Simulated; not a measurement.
Which isomer of CHBrFSi− gives these data?

These gas-phase data were calculated for one isomer of CHBrFSi− at B3LYP-D3(BJ)/def2-SVPD (harmonic, unscaled wavenumbers; equilibrium rotational constants with average atomic masses):

| Quantity | Value |
| --- | --- |
| rotational constants | 9.704, 1.538, 1.328 GHz |
| all wavenumbers above 1500 cm⁻¹ | 3139 |

Candidates:

(1) `[H]/[C-]=[Si](/F)Br`, a singlet
(2) `F/[Si-]=C\Br`, a singlet
(3) `F/[Si-]=C/Br`, a singlet

Which candidate do the data belong to? Where the bands don't settle it, estimate the moments of inertia from typical bond lengths.

Candidate (2). The rotational constants decide: (1) would give 7.474, 1.852, 1.484 GHz; (3) would give 23.68, 1.148, 1.095 GHz.

The same quantities for all candidates:

```tsv
	rotational constants (GHz)	wavenumbers above 1500 cm⁻¹	E above the lowest, B3LYP-D3(BJ)/def2-SVPD (kcal/mol)
(1)	7.474, 1.852, 1.484	3076	9.5
(2)	9.704, 1.538, 1.328	3139	0.0
(3)	23.68, 1.148, 1.095	3141	1.3
```

Harmonic stretches to hydrogen usually lie a few per cent above observed fundamentals. Programs: an electronic-structure code.

Timing: 6 timed runs behind this (inputs of 5 atoms) needed 22 to 59 s of wall time each (median 42 s), on 2 threads of Arm Neoverse V2. Launch command: `dft run input.yaml --threads 2 --pin off --max-ram 4350MiB --events-out events.jsonl --progress --plain --runs-dir runs`. The hosts were shared, and the program was a development build.
